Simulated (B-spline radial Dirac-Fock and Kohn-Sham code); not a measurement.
**Binding energies of Sg¹¹⁺**

System: Sg¹¹⁺ in the configuration [Rn] 5f9 (tabulated as the ground configuration, which this calculation does not bear out); nuclear rms radius 5.9666 fm (A = 269).

The run's input, task.json:

```json
{"items": [{
  "Z": 106,
  "q": 11,
  "cfg": [[1, 0, 2], [2, 0, 2], [2, 1, 6], [3, 0, 2], [3, 1, 6], [3, 2, 10], [4, 0, 2], [4, 1, 6], [4, 2, 10], [4, 3, 14], [5, 0, 2], [5, 1, 6], [5, 2, 10], [5, 3, 9], [6, 0, 2], [6, 1, 6]],
  "A": 269,
  "rrms": 5.9666,
  "do": ["binding"]
}]}
```

Run with: `python xray_run.py task.json out`

Method: Dirac-Fock (average of configuration) total-energy differences with a finite nucleus, the Breit interaction including its frequency dependence, and self-energy and vacuum-polarisation corrections. Computed with a B-spline atomic structure program. The model has no electron correlation. Energies are counted from the vacuum level.

All terms are in eV, carry their sign (relaxation lowers the binding energy) and add up to the binding energy; ⟨r⟩ is the mean radius of the orbital in the initial state.

```
subshell  −ε (Koopmans)  relaxation    Breit      QED  binding energy  ⟨r⟩ (bohr)
       K       166296.7     -116.71  -799.68  -429.29        164951.0       0.011
      L1        33290.7      -67.54  -107.93   -78.49         33036.7       0.045
      L2        32270.9      -74.83  -179.59   -12.78         32003.7       0.035
      L3        24294.8      -64.84   -82.90   -11.46         24135.6       0.048
      M1         9026.7      -37.30   -22.80   -18.10          8948.6       0.118
      M2         8552.8      -39.39   -38.03    -3.47          8472.0       0.109
      M3         6633.7      -33.98   -16.45    -3.30          6580.0       0.131
      M4         5908.5      -38.32   -15.74     1.10          5855.6       0.112
      M5         5560.9      -36.69   -10.49     0.31          5514.1       0.118
      N1         2691.0      -16.77    -5.76    -5.04          2663.4       0.253
      N2         2465.5      -17.16    -9.70    -0.84          2437.8       0.249
      N3         1925.0      -14.39    -3.55    -0.84          1906.2       0.289
      N4         1574.2      -15.01    -3.00     0.35          1556.6       0.281
      N5         1481.6      -14.27    -1.65     0.15          1465.8       0.292
      N6         1020.6      -15.79    -0.46     0.38          1004.8       0.273
      N7          994.4      -15.38     0.15     0.28           979.4       0.278
      O1          822.9       -5.90    -1.48    -1.40           814.1       0.507
      O2          723.4       -5.70    -2.45    -0.19           715.1       0.519
      O3          575.1       -4.35    -0.75    -0.19           569.8       0.596
      O4          426.1       -3.90    -0.51     0.12           421.8       0.636
      O5          403.5       -3.57    -0.19     0.07           399.8       0.660
    O6,7          229.6       -2.55     0.16     0.08           227.3       0.781
      P1          281.9       -0.94    -0.37    -0.37           280.2       1.016
      P2          242.4       -0.88    -0.59    -0.04           240.8       1.070
      P3          205.0       -0.55    -0.16    -0.04           204.3       1.226
```

For the deepest level, K (1s), the Breit terms make up -0.485 % of the binding energy, QED -0.260 % and orbital relaxation -0.071 %.

Spin-orbit splittings: 2p 7868.2 eV, 3p 1892.0 eV, 3d 341.5 eV, 4p 531.5 eV, 4d 90.74 eV, 4f 25.32 eV, 5p 145.3 eV, 5d 22.02 eV.

Going to the tabulated ground configuration of the next ion removes an electron from O6,7 (5f), computed at 227.3 eV. NIST lists 224 ± 2.5 eV as the ionisation energy of this species (theoretical), -3.30 eV from the computed value. Where a p, d or f shell is open in either ion the computed value averages over both j values and all terms, while the table refers to the lowest levels; that difference holds spin-orbit splitting (largest in heavy or highly charged ions), term energies where several electrons share open shells, and correlation, and it can reach 10 % or more.
